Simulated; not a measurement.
Calculated with an electronic-structure code (gas phase, PBE0-D4/def2-TZVP geometries, no zero-point term in ΔE). CCSD(T)/CBS is the MP2 limit (def2-TZVPP, def2-QZVPP) plus CCSD(T) − MP2 in def2-TZVPP, frozen cores. Functionals use def2-TZVPP. One conformer a species, not always the lowest.

Consider the redistribution: `BN(C)C=C` + `C=N[SiH2]Cl` → `BN=C` + `C=CN(C)[SiH2]Cl`.

```tsv
level	ΔE (eV)
revPBE-D4	0.04
PBE0-D4	0.09
BHLYP-D4	0.18
B2PLYP	0.17
```

**Question.** What does CCSD(T)/CBS give? (Best estimate.)

**Answer.** The program gave: +0.22 eV. The listed levels differ from it by -0.18, -0.13, -0.04, -0.05 eV.

Largest T1 diagnostic among the species: 0.016.

Leaving LDA and LC-ωPBE aside and taking each functional with its dispersion term where it has one, the values, not all of them listed here, spread over 0.17 eV, from PBE-D4 to PBE-QIDH. LDA lies −0.08 eV from PBE without D4. From r2SCAN to r2SCAN0 (25 % exact exchange), in def2-TZVPP and without D4, ΔE moves by +0.06 eV. At CCSD(T), def2-SVP lies −0.07 eV from the extrapolated value and def2-TZVPP −0.00 eV.

CCSD(T)/CBS has its own doubt, a few kJ/mol and more with outer-core shells, so smaller differences from it don't rank the levels.

Wall times of runs on species here: PBE0-D4/def2-TZVP vibrational analysis (4 runs), 40 s to 2.3 min each. They ran on 2 to 4 threads of Arm Neoverse V1 or Intel Xeon Platinum 8488C (where recorded), plus one NVIDIA H100 GPU for one of the runs. Some shared hosts and GPUs; development build.
